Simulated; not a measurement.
The numbers below are computed, except where a source is named.
Species: the xenon ion Xe3+. Configuration: [Kr] 4d8 5s2 5p3 5d2 (not the ground configuration). Code: a radial shooting solver on a logarithmic mesh with Libxc functionals. Model: scalar-relativistic Kohn-Sham, RPBE, spin-polarised, spherical densities, point nucleus; open shells are filled with parallel spins first (spin-orbit coupling, left out, can overturn this in heavy ions).

Unscreened Slater integrals over Kohn-Sham orbitals (hartree). They are taken over the spin-up orbitals. Empty in this configuration: 4f.

integral,value
"F0(5d,5d)",0.37440
"F2(5d,5d)",0.20110
"F4(5d,5d)",0.13623
"F0(5d,5p)",0.41684
"F2(5d,5p)",0.21189
"G1(5d,5p)",0.24954
"G3(5d,5p)",0.15734
"F0(5d,5s)",0.43148
"G2(5d,5s)",0.16480
"F0(5d,4d)",0.47889
"F2(5d,4d)",0.11089
"F4(5d,4d)",0.049540
"G0(5d,4d)",0.026319
"G2(5d,4d)",0.032012
"G4(5d,4d)",0.026493
"F0(5d,4f)",0.45311
"F2(5d,4f)",0.15387
"F4(5d,4f)",0.084771
"G1(5d,4f)",0.092609
"G3(5d,4f)",0.073146
"G5(5d,4f)",0.055543
"F0(5p,5p)",0.48500
"F2(5p,5p)",0.26500
"F0(5p,5s)",0.51183
"G1(5p,5s)",0.34701
"F0(5p,4d)",0.59841
"F2(5p,4d)",0.18109
"G1(5p,4d)",0.054053
"G3(5p,4d)",0.052376
"F0(5p,4f)",0.55291
"F2(5p,4f)",0.22549
"G2(5p,4f)",0.14231
"G4(5p,4f)",0.10692
"F0(5s,5s)",0.54558
"F0(5s,4d)",0.66100
"G2(5s,4d)",0.078982
"F0(5s,4f)",0.60151
"G3(5s,4f)",0.15007
"F0(4d,4d)",1.0704
"F2(4d,4d)",0.54630
"F4(4d,4d)",0.36516
"F0(4d,4f)",0.86162
"F2(4d,4f)",0.39886
"F4(4d,4f)",0.25101
"G1(4d,4f)",0.47111
"G3(4d,4f)",0.29043
"G5(4d,4f)",0.20392
"F0(4f,4f)",0.73208
"F2(4f,4f)",0.34200
"F4(4f,4f)",0.21324
"F6(4f,4f)",0.15301

Derived for the open shells (J is the average intra-shell exchange parameter used in DFT+U). 4d: Racah B = F2/49 - 5 F4/441 = 0.007009 hartree, C = 35 F4/441 = 0.02898 hartree, C/B = 4.13, F4/F2 = 0.668, J = (F2 + F4)/14 = 0.06510 hartree. 5p: J = F2/5 = 0.05300 hartree. 5d: Racah B = F2/49 - 5 F4/441 = 0.002560 hartree, C = 35 F4/441 = 0.01081 hartree, C/B = 4.22, F4/F2 = 0.677, J = (F2 + F4)/14 = 0.02410 hartree.

Timing: the run behind this took 0.27 s on one thread of AMD EPYC 7R43. The host was shared with other jobs, which can slow a run.
